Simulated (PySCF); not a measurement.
**Zr(eta5-pyrrolyl)Cl3, C4H4Cl3NZr: shieldings with and without spin–orbit coupling**

Geometry (Å), atoms numbered from 1 in this order:
```xyz
13

Zr   -0.112   -0.311   -1.282
N    -0.747   -1.066    0.878
C    -1.211    0.214    0.839
C    -0.148    1.141    0.862
C     1.032    0.371    0.939
C     0.612   -0.975    0.955
H    -2.280    0.421    0.772
H    -0.224    2.226    0.806
H     2.058    0.735    0.953
H     1.233   -1.872    0.993
Cl    2.088   -0.320   -2.106
Cl   -1.138    1.539   -2.298
Cl   -1.133   -2.155   -2.289
```

Level of theory for the GIAO shieldings: PBE0/pcSseg-1 (x2c-TZVPall-2c with s functions decontracted on Zr, pcSseg-1 with s functions decontracted on Cl), isolated molecule, Gaussian nuclear model, PBE0-D3(BJ)/def2-SVP geometry (PySCF 2.14.0).

Equivalent atoms are averaged.

Isotropic shieldings, scalar-relativistic X2C:
```tsv
atoms	σ (ppm)
Zr1	1372
Cl11/Cl12/Cl13	430.9
N2	-50.5
C3/C6	45.4
C4/C5	51.9
H7/H10	23.73
H8/H9	24.05
```

Task: Give the shieldings of the two-component calculation and the changes.

Result: 
```tsv
atoms	place against the nearest atom past Zn	spin change	σ, full (ppm)
Zr1	itself	+373	1745
Cl11/Cl12/Cl13	bonded	+34.3	465.2
N2	bonded	+1.0	-49.4
C3/C6	bonded	+0.2	45.5
C4/C5	bonded	+0.2	52.1
H7/H10	2 bonds away	0.00	23.73
H8/H9	2 bonds away	-0.04	24.01
```

Spin change: spin–orbit X2C less spin-free X2C; at a heavy nucleus it also holds the spin-dependent field terms, which shield all compounds of the element alike (a few ppm at F already). Among H and C the largest spin change is at C4/C5 (bonded): shielded by 0.2 ppm, so its chemical shift falls against a spin-free estimate.

Task: How much does spin–orbit coupling lower the total energy, and what happens to the HOMO–LUMO gap?

Result: With screened-nuclear spin–orbit coupling the energy falls by 5.2 eV, nearly all of it in the cores of the heavy atoms; the gap goes from 5.78 to 5.77 eV.

Cost: of two timed runs behind this (inputs of 13 atoms), the shorter took 2.9 min of wall time and the longer 11 min, on one thread of Arm Neoverse V1. The hosts were shared with other jobs, which can slow a run.
